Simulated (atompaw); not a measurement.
Building the PAW (atompaw) potential for lead (Pb) (LDA (PW92), scalar-relativistic).

Input for atompaw 4.2.0.5:

```
Pb 82
LDA-PW scalarrelativistic loggrid 2001 logderivrange -4 5 226
6 6 5 4 0 0
6 1 2
0 0 0
c
c
c
c
c
v
c
c
c
c
v
c
c
v
c
2
2.65 2.60 2.50 2.55
y
3.9
n
y
2.4
n
y
0.8
n
bloechl sinc
3 0 troulliermartins
PWSCFOUT
UPFDX 0.0125d0 UPFXMIN -7.d0 UPFZMESH 82.d0
END
```

Command:

```bash
atompaw < Pb.input > Pb.log
```

Resulting log (summary file):

```
Completed calculations for Pb (AE)

 Exchange-correlation type: LDA, Perdew-Wang correlation

 Radial integration grid is logarithmic
 r0 =   8.3947254E-05 h =   6.8836748E-03   n =      2001 rmax =   8.0000000E+01

 Scalar relativistic calculation

 AEatom converged in  37 iterations
   nz     =  82.00
   delta  =       8.626156119793E-15

 All Electron Orbital energies:
  n  l      occupancy      energy
  1  0      2.0000000E+00 -6.4729759E+03
  2  0      2.0000000E+00 -1.1578558E+03
  3  0      2.0000000E+00 -2.7791860E+02
  4  0      2.0000000E+00 -6.2865064E+01
  5  0      2.0000000E+00 -1.0615161E+01
  6  0      2.0000000E+00 -9.0559993E-01
  2  1      6.0000000E+00 -9.9339942E+02
  3  1      6.0000000E+00 -2.3077930E+02
  4  1      6.0000000E+00 -4.7415529E+01
  5  1      6.0000000E+00 -6.3181152E+00
  6  1      2.0000000E+00 -2.7229269E-01
  3  2      1.0000000E+01 -1.8266272E+02
  4  2      1.0000000E+01 -2.9542241E+01
  5  2      1.0000000E+01 -1.5650099E+00
  4  3      1.4000000E+01 -9.7940209E+00

 Total energy
   Total                    :   -41741.38789309350250

 ---
 Completed calculations for Pb (SC)

 Exchange-correlation type: LDA, Perdew-Wang correlation

 Radial integration grid is logarithmic
 r0 =   8.3947254E-05 h =   6.8836748E-03   n =      2001 rmax =   8.0000000E+01

 Scalar relativistic calculation

 SCatom converged in   4 iterations
   nz     =  82.00
   delta  =       1.216084570996E-15

 Valence Electron Orbital energies:
  n  l      occupancy      energy
   6  0      2.0000000E+00 -9.0559993E-01
   6  1      2.0000000E+00 -2.7229269E-01
   5  2      1.0000000E+01 -1.5650099E+00

 Total energy
   Total                    :   -41741.38789303172962
   Valence                  :     -847.92878630195901

 PAW parameters:
       lmax =            2
         rc =    2.6500459701802619
        irc =         1506
   rc_shape =    2.6138107092740284
    rc_vloc =    2.5080505934332615
    rc_core =    2.5603846570752546
   Vloc: Norm-conserving Troullier-Martins with l= 3;e=   0.0000E+00
   Projector type: Bloechl + Gram-Schmidt ortho.
   Sinc^2 compensation charge shape zeroed at   2.6138E+00

 Number of basis functions     6
 No.   n  nodes  l      Energy         Cp coeff         Occ
  1    6    5    0   -0.9055999E+00 -0.1129250E+02  0.2000000E+01
  2  999    6    0    0.3900000E+01 -0.1708993E+02  0.0000000E+00
  3    6    4    1   -0.2722927E+00 -0.1095000E+02  0.2000000E+01
  4  999    5    1    0.2400000E+01 -0.1413039E+02  0.0000000E+00
  5    5    2    2   -0.1565010E+01  0.2918472E+01  0.1000000E+02
  6  999    3    2    0.8000000E+00  0.4738138E+01  0.0000000E+00

 Eigenvalues of overlap operator (in the basis of projectors):
    1        1.53757284E-02
    2        1.60098473E-01
    3        5.59857608E-01
    4        1.53277018E+00
    5        2.95349822E+00
    6        3.69887457E+00

 Orbital leakage outside PAW augmentation regions
   orb  is_core?  %out_of_sphere
   1 0    T           0.00
   2 0    T           0.00
   3 0    T          -0.00
   4 0    T          -0.00
   5 0    T           0.00
   6 0    F          29.04
   2 1    T           0.00
   3 1    T           0.00
   4 1    T           0.00
   5 1    T           0.03
   6 1    F          66.29
   3 2    T           0.00
   4 2    T           0.00
   5 2    F           2.04
   4 3    T           0.00

 Summary of PAW energies
   Total valence energy     :   -847.92879053517152
   Smooth energy            :     13.27149980576028
   One center               :   -861.20029034093182
   Smooth kinetic           :     39.78970395850948
   Vloc energy              :    -20.60400516493577
   Smooth exch-corr         :    -11.04151610470314
   One-center xc            :   -739.39841788176625
```

The run took about 9.9 s on one core of a shared server CPU.
